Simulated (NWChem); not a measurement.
System meant: GaH₄OCl; SMILES of its parts O.[Cl][GaH2]

Input file for NWChem:

```
start job
memory heap 200 mb stack 900 mb global 1100 mb
geometry units angstroms noautoz
  Ga     0.598960    -0.476943     0.049544
  H      1.084407    -1.012366    -1.341160
  H      1.269375    -0.638082     1.448098
  Cl    -0.696834     1.320940    -0.114828
  O     -1.209908    -1.607446     0.249906
  H     -1.823663    -0.850506     0.225173
  H     -1.414260    -2.137619    -0.531998
end
basis spherical
  * library def2-svp
end
dft
  odft
  mult 2
  xc pbe0
  iterations 150
  mulliken
end
task dft energy
```

End of the output:

```
 Summary of "ao basis" -> "" (spherical)
 ------------------------------------------------------------------------------
       Tag                 Description            Shells   Functions and Types
 ---------------- ------------------------------  ------  ---------------------
 *                          def2-svp                  on all atoms

                                 NWChem DFT Module
                                 -----------------

 Summary of "ao basis" -> "ao basis" (spherical)
 ------------------------------------------------------------------------------
       Tag                 Description            Shells   Functions and Types
 ---------------- ------------------------------  ------  ---------------------
 Ga                         def2-svp                12       32   5s4p3d
 H                          def2-svp                 3        5   2s1p
 Cl                         def2-svp                 8       18   4s3p1d
 O                          def2-svp                 6       14   3s2p1d

 Summary of "ao basis" -> "ao basis" (spherical)
 ------------------------------------------------------------------------------
       Tag                 Description            Shells   Functions and Types
 ---------------- ------------------------------  ------  ---------------------
 Ga                         def2-svp                12       32   5s4p3d
 H                          def2-svp                 3        5   2s1p
 Cl                         def2-svp                 8       18   4s3p1d
 O                          def2-svp                 6       14   3s2p1d

  number of electrons :                   60
  multiplicity        :                    2
 ------------------------------------------------------------------------
  no. of electrons and multiplicity not compatible                  60
 ------------------------------------------------------------------------
 ------------------------------------------------------------------------
  current input line :
    22: task dft energy
 ------------------------------------------------------------------------
 ------------------------------------------------------------------------
 There is an error in the input file
 ------------------------------------------------------------------------
 For more information see the NWChem manual at https://nwchemgit.github.io

0: no. of electrons and multiplicity not compatible:Received an Error in Communication
```

Task: What is wrong, and how is it mended?

Result: The program refused the input. Cause: the multiplicity doesn't fit the number of electrons (an even count wants an odd multiplicity, and the reverse). This input runs:
```
start job
memory heap 200 mb stack 900 mb global 1100 mb
geometry units angstroms noautoz
  Ga     0.598960    -0.476943     0.049544
  H      1.084407    -1.012366    -1.341160
  H      1.269375    -0.638082     1.448098
  Cl    -0.696834     1.320940    -0.114828
  O     -1.209908    -1.607446     0.249906
  H     -1.823663    -0.850506     0.225173
  H     -1.414260    -2.137619    -0.531998
end
basis spherical
  Ga library def2-svp
  H library def2-svp
  Cl library def2-svp
  O library def2-svp
end
dft
  xc pbe0
  iterations 150
  mulliken
end
task dft energy
```
It converges to -2461.80634 Ha (PBE0/def2-SVP).
